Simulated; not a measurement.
I4+, 49 electrons, occupied as [Kr] 4d10 5s2 5p1. Method: scalar-relativistic Kohn-Sham, OLYP, spin-polarised, spherical densities, point nucleus; open shells are filled with parallel spins first (spin-orbit coupling, left out, can overturn this in heavy ions); computed with a radial shooting solver on a logarithmic mesh with Libxc functionals.

Radial electron density D(r) = 4 pi r^2 rho(r):

```
   r/bohr * D(r) (the largest magnitude, 89.1, reaches the edge; | marks zero)
 0.003594 |         *
 0.004183 |           *
  0.00487 |              *
 0.005624 |                 *
 0.006548 |                    *
 0.007562 |                        *
 0.008803 |                            *
  0.01025 |                                *
  0.01184 |                                    *
  0.01378 |                                       *
  0.01591 |                                         *
  0.01853 |                                          *
  0.02157 |                                         *
  0.02491 |                                        *
    0.029 |                                      *
  0.03349 |                                    *
  0.03898 |                                    *
  0.04538 |                                      *
  0.05241 |                                          *
  0.06102 |                                               *
  0.07047 |                                                   *
  0.08203 |                                                      *
   0.0955 |                                                     *
   0.1103 |                                                *
   0.1284 |                                          *
   0.1495 |                                      *
   0.1726 |                                       *
    0.201 |                                          *
   0.2321 |                                             *
   0.2702 |                                            *
   0.3145 |                                    *
   0.3633 |                          *
   0.4229 |                  *
   0.4884 |              *
   0.5686 |               *
   0.6619 |                *
   0.7644 |                *
   0.8899 |             *
    1.028 |         *
    1.196 |     *
    1.393 |   *
    1.609 |  *
    1.873 | *
    2.163 |*
    2.518 |*
    2.931 *
    3.385 *
    3.941 *
    4.551 *
    5.298 *
```

D(r) has 4 maxima, at r = 0.0191, 0.0840, 0.242, 0.700 bohr, and minima at 0.0372, 0.159, 0.508 bohr, inside which lie 1.99, 11.17, 28.93 electrons.

Time and hardware: the calculation behind this took 0.25 s of wall time on one thread (processor not recorded).
